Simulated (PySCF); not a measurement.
Isomers of C8H11NO, from PySCF 2.14.0, PBE0-D3(BJ)/def2-SVP geometry optimisation, gas phase. One conformer each, no zero-point energy, no frequencies.

**Question.** Which isomer lies lowest at this level?
A. `[CH:1]#[C:2]/[C:3](=[CH:4]/[NH:5][C:6]([CH3:7])=[O:8])[CH2:9][CH3:10]` with C3–C4–N5–C6 179°, C4–N5–C6–C7 180°, C2–C3–C9–C10 -87°: A = 2202, B = 688.4, C = 547.8 MHz, dipole 3.97 D
B. `[CH:1]#[C:2][CH2:3][C:4](=[O:5])[NH:6][C@H:7]([CH3:8])[CH:9]=[CH2:10]` with C2–C3–C4–O5 -175°, C3–C4–N6–C7 179°, C4–N6–C7–C8 -104°, N6–C7–C9–C10 126°: A = 1890, B = 792.4, C = 644.8 MHz, dipole 3.00 D
C. `[cH:1]1[cH:2][o:3][c:4]([N:5]2[CH2:6][CH2:7][CH2:8][CH2:9]2)[cH:10]1` with O3–C4–N5–C6 2°, C4–N5–C6–C7 -170°, N5–C6–C7–C8 -33°, C6–C7–C8–C9 38°, C7–C8–C9–N5 -27°: A = 3927, B = 854.9, C = 720.1 MHz, dipole 2.10 D

**Answer.** C. That is `c1coc(N2CCCC2)c1`, 28.4 kcal/mol below the next.

```csv
SMILES,mapped SMILES,E (Eh),relative (kcal/mol),relative (kJ/mol),dipole (D)
c1coc(N2CCCC2)c1,[cH:1]1[cH:2][o:3][c:4]([N:5]2[CH2:6][CH2:7][CH2:8][CH2:9]2)[cH:10]1,-440.61434,0.0,0.0,2.10
C#C/C(=C/NC(C)=O)CC,[CH:1]#[C:2]/[C:3](=[CH:4]/[NH:5][C:6]([CH3:7])=[O:8])[CH2:9][CH3:10],-440.56900,28.4,119.0,3.97
C#CCC(=O)N[C@H](C)C=C,[CH:1]#[C:2][CH2:3][C:4](=[O:5])[NH:6][C@H:7]([CH3:8])[CH:9]=[CH2:10],-440.55300,38.5,161.1,3.00
```

As drawn, the lowest has an aromatic ring, which the highest lacks; the highest has a C=O bond, a C≡C bond and an N–H bond, which the lowest lacks.

Run times: 3 timed runs behind this (PBE0-D3(BJ)/def2-SVP geometry optimisation; inputs of 21 atoms) needed 2.2 to 3.9 min of wall time each, on one thread (processor not recorded).
